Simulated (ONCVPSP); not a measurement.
**Pseudopotential generation for Dy (Z = 66): ONCV, BLYP, scalar-relativistic.**

| Property | Result |
| --- | --- |
| Element | Dy |
| Generator | ONCVPSP 4.0.1 |
| Type | optimised norm-conserving Vanderbilt (ONCV) |
| Functional | BLYP |
| Relativity | scalar-relativistic |
| Frozen core | [Kr] |
| Valence charge | 30 |
| Reference configuration | 4d10 4f10 5s2 5p6 5d1 6s1 |
| Partial waves | 5s+6s: rc 2.55 bohr, ncon 3, nbas 8, qcut 3.7 1/bohr, 2 projectors; 5p: rc 2.20 bohr, ncon 5, nbas 9, qcut 7.6 1/bohr, 1 projector; 4d+5d: rc 1.00 bohr, ncon 5, nbas 10, qcut 18.2 1/bohr, 3 projectors, debl 0.7 Ha; 4f: rc 1.05 bohr, ncon 4, nbas 8, qcut 17.3 1/bohr, 2 projectors, debl 0.9 Ha |
| Local potential | polynomial inside 1.00 bohr (lpopt 5, dvloc0 0 Ha) |
| Core correction | polynomial model core, fcfact 0.4 |

**Question.** Does this generation succeed?

**Answer.** No. ONCVPSP 4.0.1 stopped with "sratom123: lschfb convergence ERROR n,l,iter= 4 3 4": the all-electron bound-state solver failed for one shell.

Time and hardware: the ONCVPSP run behind this lasted 0.05 s of wall time on one thread (processor not recorded).
